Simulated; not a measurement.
`OC[SiH2][SiH2]O`. The species carries charge 0 and has multiplicity 1.

```json
{"atom": "O1", "x (Å)": "-2.244", "y (Å)": "1.019", "z (Å)": "1.335"}
{"atom": "C2", "x (Å)": "-1.475", "y (Å)": "0.526", "z (Å)": "0.252"}
{"atom": "Si3", "x (Å)": "0.127", "y (Å)": "-0.229", "z (Å)": "0.921"}
{"atom": "Si4", "x (Å)": "1.466", "y (Å)": "-0.955", "z (Å)": "-0.867"}
{"atom": "O5", "x (Å)": "1.920", "y (Å)": "0.302", "z (Å)": "-1.847"}
{"atom": "H6", "x (Å)": "-3.058", "y (Å)": "1.395", "z (Å)": "0.989"}
{"atom": "H7", "x (Å)": "-2.014", "y (Å)": "-0.247", "z (Å)": "-0.314"}
{"atom": "H8", "x (Å)": "-1.216", "y (Å)": "1.321", "z (Å)": "-0.462"}
{"atom": "H9", "x (Å)": "-0.180", "y (Å)": "-1.374", "z (Å)": "1.822"}
{"atom": "H10", "x (Å)": "0.871", "y (Å)": "0.799", "z (Å)": "1.703"}
{"atom": "H11", "x (Å)": "0.717", "y (Å)": "-1.882", "z (Å)": "-1.755"}
{"atom": "H12", "x (Å)": "2.656", "y (Å)": "-1.681", "z (Å)": "-0.333"}
{"atom": "H13", "x (Å)": "2.430", "y (Å)": "1.007", "z (Å)": "-1.445"}
```

**Question.** List the harmonic frequencies (cm⁻¹, unscaled) at PBE0-D4/def2-TZVP. (An estimate is asked.)

**Answer.** The calculation gave: 49, 70, 95, 166, 224, 259, 273, 411, 415, 500, 598, 684, 722, 764, 828, 868, 880, 903, 925, 947, 1077, 1193, 1238, 1374, 1480, 2180, 2201, 2212, 2225, 2989, 3027, 3850, 3922.

**Question.** Is this a minimum?

**Answer.** Yes, all 33 modes are real.

**Question.** Give the ideal-gas thermochemistry at 298.15 K and 1 bar (rigid rotor, harmonic oscillator; point group C1, symmetry number 1).

**Answer.** Zero-point energy 236.6 kJ/mol; H(298) − E = 262.6 kJ/mol; entropy 388.8 J/(mol·K), of which translation 167.3, rotation 116.7, vibration 104.8; G(298) − E = 146.7 kJ/mol. Modes under 100 cm⁻¹ are hindered rotations or soft bends, so the harmonic entropy is rough.

**Question.** Rotational constants (cm⁻¹)?

**Answer.** 0.2194, 0.04242, 0.0387.

Wall times of runs on this molecule (13 atoms): PBE0-D4/def2-TZVP relaxation, 41 s; PBE0-D4/def2-TZVP vibrational analysis, 3.7 min. They ran on 4 threads of Arm Neoverse V2 (where recorded). Some hosts were shared with other jobs. The program was a development build.
